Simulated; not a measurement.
## Relative stability

Two relaxed structures of C2HMgO, doublet (PBE0-D4/def2-TZVP; forces vanish, vibrations not checked).

A:

O1  (1.414, -1.851, 1.647)
C2  (0.832, -1.089, 0.969)
C3  (0.194, -0.254, 0.226)
Mg4  (-0.801, 1.049, -0.933)
H5  (-1.639, 2.145, -1.909)
(Å)

B:

```xyz
5
angstrom
O 1.2581 -1.2988 2.2687
C 0.9140 -1.1537 1.1630
C 0.4823 -0.8873 -0.0295
Mg -0.5589 0.8793 -0.3109
H 0.6640 -1.5740 -0.8461
```

Program: an electronic-structure code. Basis: def2-TZVPP. Cores are frozen in the correlated methods; orbitals are unrestricted. The outer core shell of Li, Na, Mg and K is correlated. The def2 sets are not built for correlating such inner shells, so the correlated values are less sure here. B3LYP uses VWN-RPA correlation.

Question: Which structure is lower at CCSD(T), and by how much? (An estimate is asked for; the value comes from the calculation.)

Answer: By the calculation: B, by 1.337 eV (electronic energy, against the other). By their contacts, A is C₂HMgO ([O][C][C][MgH]) and B is C₂HMgO ([O][C][CH][Mg]).

All methods give the same order:

| method | E(B) − E(A) (eV) |
| --- | --- |
| PBE-D4 | -1.512 |
| r2SCAN-D4 | -1.381 |
| PBE0-D4 | -1.481 |
| B3LYP-D4 | -1.336 |
| wB97M-V | -1.237 |
| HF | -1.111 |
| MP2 | -1.679 |
| CCSD | -1.269 |
| CCSD(T) | -1.337 |

The T1 diagnostic stays at or below 0.018. ⟨S²⟩ of the unrestricted Hartree–Fock references: 0.75 to 0.80 (a pure state has 0.75). The unrestricted reference is spin-contaminated, which hurts MP2 most.

Labels in which every atom is bracketed show which atoms are joined, not bond orders.

For scale, one of the runs: CCSD(T)/def2-TZVPP, 139 basis functions, launched by `dft run in.yaml --threads 2 --pin off --events-out ev --progress --plain --max-ram 4352MiB`. Time: 65 s of wall clock on 2 CPU threads of an Intel Xeon 6975P-C; the host was shared. Peak host memory: 2.4 GiB.
